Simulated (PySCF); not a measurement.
# Dipole moment and polarisability of Ga(SeMe2)Et3

Compound: Ga(SeMe2)Et3, C8H21GaSe.
Structure used (PBE0-D3(BJ)/def2-SVP), in Å, numbered top down from 1:
```xyz
31
C8H21GaSe angstrom
Ga    -0.0955    0.0945   -0.6610
Se    -0.0960   -0.0170    2.0188
C      1.4760    1.0564    2.3858
C      0.7229   -1.7643    2.1896
H      2.2845    0.7804    1.6974
H      1.7842    0.9230    3.4309
H      1.1924    2.1033    2.2155
H      1.5629   -1.8554    1.4888
H      1.0575   -1.9204    3.2234
H     -0.0482   -2.5023    1.9333
C      1.8733    0.0032   -1.0344
C      2.1461   -0.2348   -2.5200
H      2.3425   -0.8037   -0.4426
H      2.3586    0.9421   -0.7140
H      3.2234   -0.2751   -2.7590
H      1.7060   -1.1842   -2.8678
H      1.7131    0.5625   -3.1475
C     -1.0299    1.8463   -0.9467
C     -1.8576    2.3881    0.2150
H     -1.6859    1.7047   -1.8249
H     -0.2820    2.5966   -1.2575
H     -2.3845    3.3255   -0.0353
H     -2.6245    1.6689    0.5474
H     -1.2352    2.6103    1.1000
C     -1.1575   -1.5790   -0.9467
C     -2.5362   -1.5868   -0.2942
H     -0.5687   -2.4573   -0.6270
H     -1.2636   -1.6940   -2.0413
H     -3.1235   -2.4924   -0.5278
H     -2.4749   -1.5281    0.8073
H     -3.1411   -0.7217   -0.6123
```

Level: PBE0/def2-SVPD (PySCF), static field, nuclei fixed, core orbitals frozen in the response. The polarisability tensor in these axes (au):

```
x   157.51   0.06   0.40
y     0.06 155.76   0.48
z     0.40   0.48 160.84
```

Problem. Diagonalise the tensor; give its mean and Δα, where Δα² is half the sum of the squared differences of the eigenvalues.

Solution. Principal values 155.71, 157.46 and 160.93 au; mean 158.04 au = 23.42 Å³ = 26.06 × 10⁻⁴⁰ C²·m²/J; Δα = 4.60 au (3 % of the mean).

Problem. What is the dipole moment, and where does it point?

Solution. (1.75, -0.52, 3.12) D, 3.62 D in size, pointing from the negative to the positive side. Measured along this direction, the outermost atoms are H20 at the negative end and H6 at the positive end.

Problem. Rayleigh depolarisation ratio (linearly polarised light, static tensor)?

Solution. ρ = 3Δα²/(45ᾱ² + 4Δα²) = 63.5/(1123887 + 84.7) = 5.65e-05.

Problem. What are the principal values of the traceless quadrupole moment, Θ = ½Σq(3rr − r²1), about the centre of nuclear charge?

Solution. -9.34, 0.86, 8.48 D·Å. The values depend on the origin, since the dipole doesn't vanish. The electronic extent ⟨r²⟩ about the same centre is 2839 bohr², a root-mean-square distance of 2.44 Å for the 134 electrons.

Problem. Refractivity n − 1 of an ideal gas of it at 400 K and 1 atm, from the electronic α?

Solution. N = p/kT = 1.8347 × 10¹⁹ cm⁻³, so n − 1 = 2π × N × 23.42 × 10⁻²⁴ cm³ = 2700 × 10⁻⁶ at long wavelengths.

Isolated species at its PBE0-D3(BJ)/def2-SVP geometry (one conformer only). The calculation is non-relativistic, for gallium and selenium too.

Run time: the TDDFT PBE0/def2-SVPD run behind this (31 atoms in its input) took 2 min (wall time) on 2 threads of AMD EPYC 9R45, with a peak memory of 3.3 GiB. The host was shared with other jobs.
